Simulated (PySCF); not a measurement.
Isomers of C8H7F, one GFN2-xTB conformer each. Single-point energies are computed at PBE0/pcSseg-1 (PySCF, gas phase, no added dispersion term), electronic only.

```tsv
SMILES	GFN2-xTB relative energy (kJ/mol)
C=C1C=C/C1=C/C=C/F	245.2
C=Cc1ccc(F)cc1	0.0
C#C[C@H]1C/C(=C/F)C1=C	258.0
C#CC(F)=C1CC=CC1	180.6
C#C[C@H]1CC(=C)/C1=C\F	257.6
C#CC1=CC(C)=C[C@@H]1F	172.2
```

Conformers: `[CH2:1]=[C:2]1[CH:3]=[CH:4]/[C:5]1=[CH:6]/[CH:7]=[CH:8]/[F:9]` with C5–C6–C7–C8 180°; `[CH2:1]=[CH:2][c:3]1[cH:4][cH:5][c:6]([F:7])[cH:8][cH:9]1` with C1–C2–C3–C4 180°.

Q: What does PBE0/pcSseg-1 give for the same structures?

A: 
```csv
SMILES,PBE0/pcSseg-1 E (Eh),PBE0/pcSseg-1 (kJ/mol),GFN2-xTB (kJ/mol),point group
C=Cc1ccc(F)cc1,-408.37080,0.0,0.0,Cs
C#CC1=CC(C)=C[C@@H]1F,-408.28245,232.0,172.2,C1
C#CC(F)=C1CC=CC1,-408.27911,240.7,180.6,Cs
C=C1C=C/C1=C/C=C/F,-408.26915,266.9,245.2,Cs
C#C[C@H]1C/C(=C/F)C1=C,-408.24144,339.6,258.0,C1
C#C[C@H]1CC(=C)/C1=C\F,-408.24134,339.9,257.6,C1
```

Both levels put the same isomer lowest; measured from each level's own lowest isomer, the values differ by up to 82.3 kJ/mol (C#C[C@H]1CC(=C)/C1=C\F: 257.6 against 339.9). As drawn, the lowest has an aromatic ring, which the highest lacks; the highest has a four-membered ring and a C≡C bond, which the lowest lacks. Neighbours about 10 kJ/mol apart or less (C#CC1=CC(C)=C[C@@H]1F and C#CC(F)=C1CC=CC1; C#C[C@H]1C/C(=C/F)C1=C and C#C[C@H]1CC(=C)/C1=C\F) can change places with a better method, another conformer or zero-point energy.

Q: Which frontier levels, dipoles and rotational constants go with these structures?

A: 
```tsv
SMILES	HOMO (eV, PBE0/pcSseg-1)	LUMO (eV)	dipole (D)	A, B, C (MHz)
C=Cc1ccc(F)cc1	-6.64	-1.14	1.37	5104, 980.7, 822.6
C#CC1=CC(C)=C[C@@H]1F	-6.41	-1.82	2.39	2924, 1215, 889.0
C#CC(F)=C1CC=CC1	-6.62	-0.82	1.93	3274, 1166, 868.8
C=C1C=C/C1=C/C=C/F	-6.20	-1.30	1.94	4198, 767.3, 648.7
C#C[C@H]1C/C(=C/F)C1=C	-6.70	-1.16	1.41	3480, 1008, 867.6
C#C[C@H]1CC(=C)/C1=C\F	-6.70	-1.16	1.30	2322, 1303, 911.8
```

Timing: 6 timed runs behind this (PBE0/pcSseg-1 NMR shielding; inputs of 16 atoms) needed 20 to 46 s of wall time each (median 33 s), on one thread of various Arm Neoverse processors (where recorded). Some hosts were shared, so the times are rough.
